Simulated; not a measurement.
Values are calculated unless marked as measured or tabulated.
Ionisation of the lawrencium ion Lr3+, [Rn] 5f14, to Lr4+, [Rn] 5f13, under several functionals. Scalar-relativistic Kohn-Sham, spin-polarised, spherical densities, point nucleus; open shells are filled with parallel spins first (spin-orbit coupling, left out, can overturn this in heavy ions); a radial shooting solver on a logarithmic mesh with Libxc functionals.

\begin{tabular}{lrrrrrr}
functional & E(Lr3+) (hartree) & Exc (hartree) & IE (eV) & -e(HOMO) (eV) & <r> HOMO (bohr) & IE error (eV) \\ \hline
RPBE & -37548.7640 & -583.1816 & 46.051 & 37.485 & 0.9818 & +2.451 \\
SOGGA & -37538.2878 & -572.8108 & 46.041 & 37.475 & 0.9822 & +2.441 \\
AM05 & -37530.8380 & -565.5332 & 46.165 & 37.589 & 0.9820 & +2.565 \\
OLYP & -37559.2775 & -594.0832 & 46.505 & 37.894 & 0.9781 & +2.905 \\
BLYP & -37549.2044 & -583.5382 & 45.882 & 37.339 & 0.9834 & +2.282 \\
\end{tabular}

NIST Atomic Spectra Database: 43.6 eV (semi-empirical). Closest: BLYP. The Delta-SCF values span 0.62 eV, the total energies 28.44 hartree. The highest occupied level is 5f. Open shells are spherical and high-spin; term and fine-structure splittings are not resolved. Spin-orbit splitting is averaged out at the scalar-relativistic level.

Run times: 10 timed runs behind this needed 0.3 to 0.33 s of wall time each (median 0.32 s), on one thread (processor not recorded).
